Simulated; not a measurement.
Reactions of C$_{2}$H$_{4}$OS (`CC(O)=S`).

Isolated molecules relaxed with PBE0-D4/def2-TZVP; ΔE leaves out vibrations. CCSD(T)/CBS is the MP2 limit (def2-TZVPP, def2-QZVPP) plus CCSD(T) − MP2 in def2-TZVPP, frozen cores. This one scheme is used for every species, atoms too. DFT in def2-TZVPP. No spin–orbit coupling; open shells (•) take unrestricted orbitals. Spin–orbit coupling would lower the free atoms: a little for C, O, S. Bonds to Ge, Se are less sure, by a few kJ/mol each and by 10 to 20 or more in all where they break to atoms, as the def2 sets lack core-valence functions. Scalar relativity is left out up to krypton. Each species was taken in one conformer, which may not be the lowest.

| reaction | PBE0-D4 (eV) | ωB97X-V (eV) | B2PLYP (eV) | CCSD/CBS(def2) (eV) |
| --- | --- | --- | --- | --- |
| `CC(O)=S` → 2 C• + 4 H• + O• + S• | 32.52 | 32.33 | 31.96 | 31.61 |
| `CC(O)=S` → `[CH2]` (triplet) + `OC=S` | 5.02 | 5.15 | 4.92 | 4.90 |
| `CC(O)=S` + `B1CN[SiH2]1` → `CN1CB[SiH2]1` + `OC=S` | 0.73 | 0.74 | 0.71 | 0.75 |
| `CC(O)=S` + H₂S → `OC(=S)S` + CH₄ | -0.01 | 0.06 | 0.00 | 0.10 |
| `CC(O)=S` → `OCC=S` | 0.89 | 0.89 | 0.89 | 0.83 |
| `CC(O)=S` + `[OH][GeH3]` → `OC(=S)[O][GeH3]` + CH₄ | -0.23 | -0.25 | -0.21 | -0.14 |
| `CC(O)=S` + `C=C=CF` → `C=C=C(C)F` + `OC=S` | 0.27 | 0.28 | 0.25 | 0.26 |
| `CC(O)=S` + H₂Se → `CC(=S)[SeH]` + H₂O | 0.24 | 0.34 | 0.23 | 0.15 |
| `CC(O)=S` + NH₃ → `CC(N)=S` + H₂O | -0.20 | -0.15 | -0.15 | -0.21 |

Question: Give the CCSD(T)/CBS values in the same order. (Best estimate.)

Answer: Computed: 32.27, 5.02, 0.74, 0.05, 0.83, -0.15, 0.26, 0.11, -0.19 eV.

Largest T1 diagnostic: 0.018, for `OC=S`.

Wall times of runs on species here (3 to 13 atoms): PBE0-D4/def2-TZVPP single point (18 runs), 0.2 to 3.6 s each; CCSD(T)/def2-QZVPP single point (8 runs), 1.4 to 38 s each; MP2/def2-QZVPP single point (10 runs), 13 to 35 s each; CCSD(T)/def2-TZVPP single point (18 runs), 0.3 s to 3.8 min each. They ran on 2 to 4 threads of various AMD EPYC, Arm Neoverse and Intel Xeon processors (where recorded). Some hosts were shared, so the times are rough. The program was a development build.
